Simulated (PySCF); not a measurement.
A species of formula C2H5BrOSi has this rotational fingerprint, computed with PBE0-D3(BJ)/def2-SVP geometry optimisation, gas phase (PySCF):

| Quantity | Value |
| --- | --- |
| Rotational constants | A = 4763, B = 1354, C = 1133 MHz |
| Dipole components | \|μa\| = 0.88 D, \|μb\| = 0.46 D, \|μc\| = 0.66 D |
| Inertial defect | -33.30 u·Å² |
| κ | -0.88 |

Question: Which structure is it? (One computed conformer of each.)
A. `[CH3:1][C:2](=[O:3])[SiH2:4][Br:5]` with C1–C2–Si4–Br5 -1°
B. `[CH2:1]=[CH:2][O:3][SiH2:4][Br:5]` with C1–C2–O3–Si4 13°, C2–O3–Si4–Br5 -71°
C. `[SiH3:1][O:2]/[CH:3]=[CH:4]\[Br:5]` with Si1–O2–C3–C4 16°

Answer: B. It is C=CO[SiH2]Br, an asymmetric top, point group C1. The candidates at the same level (rigid rotor, commonest isotopes):

| SMILES | A (MHz) | B (MHz) | C (MHz) | μa (D) | μb (D) | μc (D) | Δ (u·Å²) | point group | rotor |
| --- | --- | --- | --- | --- | --- | --- | --- | --- | --- |
| [SiH3]O/C=C\Br | 4373 | 1493 | 1130 | 0.30 | 0.53 | 0.23 | -6.93 | – | asymmetric top |
| CC(=O)[SiH2]Br | 5603 | 1176 | 989.8 | 0.49 | 1.02 | 0.03 | -9.19 | – | near-prolate asymmetric top |
| C=CO[SiH2]Br | 4763 | 1354 | 1133 | 0.88 | 0.46 | 0.66 | -33.30 | C1 | asymmetric top |

`CC(=O)[SiH2]Br` has A 18 % too high; `[SiH3]O/C=C\Br` has B 10 % too high. No structure here is proved a minimum.

Run times: 3 timed runs behind this (PBE0-D3(BJ)/def2-SVP geometry optimisation; inputs of 10 atoms) took 42 s to 2.3 min of wall time each, on one thread of Arm Neoverse V2 or Intel Xeon at 2.5 GHz (where recorded). Some hosts were shared with other jobs.
